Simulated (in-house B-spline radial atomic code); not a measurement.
**RPA and G0W0 on PBEsol: Lr+**

Configuration [Rn] 5f14 7s2, mean-field start PBEsol. Computed with an all-electron radial atomic-structure program (B-spline basis): all electrons, scalar-relativistic (spin-free one-electron X2C), finite nucleus, each spin shell either full or empty, empty states to l = 9 with an (l + 1/2)⁻⁴ tail; G0W0 by contour deformation at full frequency.

Without the two-electron picture change, the correlation of inner shells comes somewhat too large for so heavy an element.

Command:
```bash
python run_gw.py task.json out
```
Settings (radii: box in bohr, nucleus in fm):
```
Z                        103
electrons                102
configuration            [Rn] 5f14 7s2
hamiltonian              x2c
method                   pbesol
lmax                     9
rms_radius               5.94651
spin_polarised           False
box_radius               23.78
intervals                69
ion_configuration        [Rn] 5f14 7s1
```

Cost of the run: 23 s on 1 thread of Arm Neoverse V2, with other jobs on the host.

Energies (hartree):

| term | value |
| --- | --- |
| mean-field total | -37545.85126 |
| Hartree-Fock functional on these orbitals | -37543.27738 |
| direct second order | -11.719 |
| second-order exchange | 2.7963 |
| SOSEX correction | 2.5839 |

Question: What is the RPA correlation energy, and what remains with SOSEX?

Answer: RPA gives -9.9884 hartree (-2.66 eV per electron); RPA + SOSEX gives -7.4046, and the second-order doubles -8.9227 hartree (no singles). RPA lacks exchange-type terms and so overcorrelates at short range.

Quasi-particle levels (eV):

```csv
level,occupied,mean field,Σx - vxc,Σc,QP weight,G0W0
7s,yes,-11.434,-1.70,?,?,?
6d,no,-8.060,5.46,-2.73,0.671,-5.333
```

G0W0 = mean field + (Σx - vxc) + Σc, with Σc (partial-wave tail included) taken at the quasi-particle energy. Only the outer levels were computed. Levels of low weight are left out.

Question: Where does G0W0 put 7s?

Answer: At -14.750 eV, with Σc = -1.62 eV and a quasi-particle weight of 0.897. The tabulated removal energy is 14.54 ± 0.04 eV (NIST, tabulated theory); the calculation leaves out spin-orbit coupling, Breit and QED terms, and what these don't explain is the method's own error.

Question: What does it cost to remove one electron (to [Rn] 5f14 7s1) by differences of total energies, each species on its own start (correlation terms add to the Hartree-Fock functional)?

Answer: PBEsol 14.478 eV, Hartree-Fock functional 12.945 eV, + RPA 14.881 eV, + RPA + SOSEX 14.487 eV, + second order 16.091 eV. Tabulated: 14.54 ± 0.04 eV (NIST, tabulated theory); the calculation leaves out spin-orbit coupling, Breit and QED terms, and what these don't explain is the method's own error.
